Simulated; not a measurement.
Isolated molecules relaxed with PBE0-D4/def2-TZVP; ΔE leaves out vibrations. CCSD(T)/CBS adds triple-zeta CCSD(T) − MP2 to the extrapolated MP2 energy (def2 sets, frozen cores). This one scheme is used for every species. DFT in def2-TZVPP. One conformer a species, not always the lowest.

Consider the formal exchange of groups at the Si–C bond: `CO[SiH2]CF` + `NS` → `CO[SiH2]N` + `FCS`.

```json
{"species": "`CO[SiH2]CF`", "PBE energy (Eh)": "-544.67632"}
{"species": "`NS`", "PBE energy (Eh)": "-454.52723"}
{"species": "`CO[SiH2]N`", "PBE energy (Eh)": "-461.56788"}
{"species": "`FCS`", "PBE energy (Eh)": "-537.68809"}
```

(1) Work out ΔE.

Largest T1 diagnostic among the species: 0.011.

## Answers

(1) ΔE = (-461.56788) + (-537.68809) − (-544.67632) − (-454.52723) = -0.05242 Eh = -1.43 eV. CCSD(T)/CBS gives -1.52 eV.

From PBE to PBE0 (25 % exact exchange), in def2-TZVPP and without D4, ΔE moves by −0.04 eV.

Wall times of runs on species here: PBE0-D4/def2-TZVP vibrational analysis (2 runs), 9 to 38 s each. They ran on 2 threads of AMD EPYC 7R13 or Arm Neoverse V1. Shared hosts; development build.
